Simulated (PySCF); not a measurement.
Different ions with CN ligands: trigonal planar complexes compared

All values are computed with PySCF: state-averaged CASSCF of the d shell with SC-NEVPT2, spin-free X2C, triple-zeta basis on the metal and double-zeta on the ligands, mean-field spin-orbit coupling; model geometries with bond lengths from ionic radii.

```tsv
complex	point group	M–L / Å	L–M–L / °	solvent
Ti(CN)3	D3h	1.89	120	none
[Mn(CN)3]-	D3h	1.89	120	water
V(CN)3	D3h	1.86	120	none
[Fe(CN)3]-	D3h	1.83	120	water
```

For Ti(CN)3 the d shell alone is too small an active space: its values show what this model gives and aren't sound predictions.

Task: Rank by the spin-orbit constant ζ, lowest first.
A. Ti(CN)3
B. V(CN)3
C. [Fe(CN)3]-
D. [Mn(CN)3]-

Result: A (99 cm⁻¹), B (151 cm⁻¹), D (280 cm⁻¹), C (370 cm⁻¹).

Task: What are the ground states and moments?

Result: 
| complex | shell | ground state (NEVPT2) | total orbital splitting (CASSCF fit) / cm⁻¹ | μeff(300 K) / μB |
| --- | --- | --- | --- | --- |
| Ti(CN)3 | d1 | 2A1' | 14107 | 2.07 |
| [Mn(CN)3]- | d5 | 6A1' | 7438 | 5.92 |
| V(CN)3 | d2 | 3A2' | 14328 | 2.80 |
| [Fe(CN)3]- | d6 | 5E'' | 7591 | 5.81 |

In V(CN)3 the metal orbitals mix much with the ligands', for which an active space of the metal shell alone is small.

The trigonal planar shape is imposed. Real complexes may take another, with another ground state.

Run times: 4 timed runs behind this (inputs of 7 atoms) took 7.6 to 34 s of wall time each, on one thread of various Arm Neoverse and Intel Xeon processors. The hosts were shared with other jobs, which can slow a run.
